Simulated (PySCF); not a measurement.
Numbering as in the mapped SMILES `[SeH:1][CH:2]1[CH2:3][CH2:4]1`. Hydrogens are named by the atom that carries them. Ha(C3), Ha(C4) are cis to Se1 on the ring; Hb(C3), Hb(C4) are trans to Se1 on the ring.

Geometry: PBE0-D3(BJ)/def2-SVP; GIAO shifts from PySCF 2.14, gas phase, non-relativistic, averaged over equivalent atoms.

At PBE0/pcSseg-1 (122 basis functions, 8.1 s wall time on 1 thread of an Arm Neoverse V1, shared host):
```
        atoms  δ (ppm)
          Se1     76.9
        C3/C4     10.5
           C2      8.4
       H(Se1)     2.62
        H(C2)     1.70
Hb(C3)/Hb(C4)     0.83
Ha(C3)/Ha(C4)     0.50
```

Shifts are taken against calculated references (same method and geometry level): 77Se (σ = 1769.71 ppm) against Me2Se; TMS for 13C (σ = 184.41 ppm) and 1H (σ = 31.27 ppm).

Q: Estimate the result of repeating the calculation with WP04/pcSseg-2.

A: 
```csv
atoms,δ at WP04/pcSseg-2,change
Se1,35.1,-41.8
C3/C4,12.2,+1.7
C2,14.6,+6.2
H(Se1),2.13,-0.49
H(C2),1.77,+0.07
Hb(C3)/Hb(C4),0.83,+0.00
Ha(C3)/Ha(C4),0.61,+0.11
```

Scale: 77Se (σ = 1554.13 ppm) vs Me2Se; TMS for 13C (σ = 172.10 ppm) and 1H (σ = 31.61 ppm) (reference shieldings calculated alike).

The largest change is at Se1 (selenium bonded to C, H). Cost: 255 basis functions, 24 s wall time on 1 thread of an Arm Neoverse V1, shared host.

Relativistic effects, spin–orbit coupling among them, are left out; they matter for Se and for the light atoms bonded to it.
